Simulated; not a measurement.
The aim was a calculation of CF$_{2}$I, charge +1, singlet, geometry from GFN2-xTB (a state made from the parent by changing its charge) (all electrons, no relativity) with SVWN5/3-21G.

Here is a job for the program.
Input:
```yaml
crystal:
  periodic: [false, false, false]
  atoms:
    - {symbol: F, position_ang: [-1.93329424, -1.01662280, -0.00233973]}
    - {symbol: C, position_ang: [-1.22830140, 0.02741489, -0.00872075]}
    - {symbol: F, position_ang: [-1.88585171, 1.10186364, -0.02477562]}
    - {symbol: I, position_ang: [0.78758721, -0.01757843, 0.00559175]}
basis:
  gaussian:
    orbitals: 3-21G.json
hamiltonian:
  xc: {name: SVWN5}
total_charge: 1
scf:
  occupations: {method: fixed}
```
The basis file holds 3-21G in the JSON format of the Basis Set Exchange.

What the program printed (banner, timings and long lists left out):

```
Error: invalid value for `basis.gaussian`: such a run doesn't read scf.occupations; remove what it names
```

Q: Diagnose this run.

A: A plane-wave key was typed in a Gaussian-basis run. The program stops before any SCF cycle: `Error: invalid value for 'basis.gaussian': such a run doesn't read scf.occupations; remove what it names`. Mend: drop it.
```diff
 total_charge: 1
-scf:
-  occupations: {method: fixed}
```
The mended run converges to -7119.26597 Eh.
